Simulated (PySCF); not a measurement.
Compound: C₇H₇BrOS.
Geometry (PBE0-D3(BJ)/def2-SVP, Å), atoms numbered from 1 in this order:
```
atom  x, y, z in Å
C1    -2.9707    0.5397    0.1046
C2    -1.4895    0.3942    0.0221
C3    -0.7455   -0.7545    0.1887
C4     0.6516   -0.5606    0.0574
C5     1.6626   -1.6487    0.2014
C6     0.9455    0.7742   -0.2152
C7     2.2805    1.3023   -0.3938
O8     3.3056    0.7054   -0.3120
Br9    2.3101    3.2351   -0.8218
S10   -0.4847    1.7479   -0.3063
H11   -3.2642    1.2005    0.9355
H12   -3.3879    0.9676   -0.8200
H13   -3.4367   -0.4412    0.2682
H14   -1.1983   -1.7253    0.3999
H15    1.1706   -2.6239    0.3144
H16    2.3058   -1.4734    1.0775
H17    2.3373   -1.6835   -0.6661
```

All values: PBE0/pcSseg-1 (PySCF, non-relativistic), on one gas-phase PBE0-D3(BJ)/def2-SVP geometry that isn't relaxed in the solvent. The solvent is an IEF-PCM continuum (Bondi radii, 1.10 Å for H, scaled by 1.2). The model holds no explicit solvent molecules, cavitation or dispersion. Spin–orbit coupling is left out although an atom past zinc is present.

Gas phase at PBE0/pcSseg-1: HOMO -7.25 eV, LUMO -2.14 eV, dipole 5.03 D.

Q: What does the continuum do to the energy, the frontier levels and the dipole at PBE0/pcSseg-1 in acetone and acetonitrile?

A: 
```tsv
solvent	ε	E(solvent) − E(gas) (kcal/mol)	polarisation term (kcal/mol)	distortion of the solute (kcal/mol)	HOMO (eV)	LUMO (eV)	dipole (D)
acetone	20.49	-5.17	-6.27	1.10	-7.17	-2.15	6.73
acetonitrile	35.69	-5.36	-6.54	1.18	-7.17	-2.15	6.80
```

Polarisation term: ½ Σ q·V over the induced surface charges. Distortion: the rise of the solute's own energy as its density leaves the gas-phase optimum. From acetone to acetonitrile the lowering changes by a factor 1.04, Onsager's factor (ε − 1)/(2ε + 1) by 1.03 and ε itself by 1.7.

Q: Which radius a makes the point-dipole formula ΔE = −[(ε − 1)/(2ε + 1)]·μ²/a³ give the value in acetonitrile, with the gas-phase dipole?

A: μ = 1.977 au and |ΔE| = 0.00854 Eh give a = 3.19 Å; the farthest nucleus lies 4.06 Å from the centroid of the nuclei, so such a sphere wouldn't even hold the nuclei. The formula assumes a rigid point dipole at the centre of a sphere.

Q: Give the dipole vector in the frame of the coordinates (D, pointing from negative to positive charge), gas and acetonitrile.

A: Gas (-4.34, -2.42, 0.76), solvent (-5.84, -3.32, 1.04). Its length changes by +35 % and its direction by less than 1°.

Q: Which ESP-fitted charges (PBE0/pcSseg-1) respond most in acetone (means over atoms taken as equivalent)?

A: 
```json
{"atoms": "O8", "environment": "carbonyl oxygen", "gas (e)": "-0.364", "solvent (e)": "-0.411", "change": "-0.047"}
{"atoms": "Br9", "environment": "bromine bonded to C", "gas (e)": "-0.115", "solvent (e)": "-0.143", "change": "-0.028"}
{"atoms": "H14", "environment": "aromatic hydrogen", "gas (e)": "+0.282", "solvent (e)": "+0.306", "change": "+0.024"}
{"atoms": "C5", "environment": "benzylic-type carbon", "gas (e)": "-0.620", "solvent (e)": "-0.643", "change": "-0.023"}
{"atoms": "C7", "environment": "acyl halide carbon", "gas (e)": "+0.429", "solvent (e)": "+0.446", "change": "+0.017"}
{"atoms": "C6", "environment": "substituted aromatic carbon", "gas (e)": "-0.380", "solvent (e)": "-0.396", "change": "-0.016"}
```

Q: Which Mayer bond orders change most in acetone?

A: 
```
  bond  length (Å)    gas  solvent  change
 C6–C7       1.447  0.987    1.011  +0.024
 C4–C6       1.394  1.397    1.374  -0.023
C6–S10       1.733  1.111    1.091  -0.020
 C7–O8       1.189  2.010    1.990  -0.020
 C2–C3       1.379  1.487    1.476  -0.011
C7–Br9       1.980  0.951    0.942  -0.009
C1–H13       1.098  0.955    0.949  -0.006
S10–C2       1.718  1.179    1.174  -0.005
```

Cost: 3 timed runs behind this (PBE0/pcSseg-1 NMR shielding; inputs of 17 atoms) took 57 to 69 s of wall time each, on one thread of Arm Neoverse V1. The hosts were shared with other jobs.
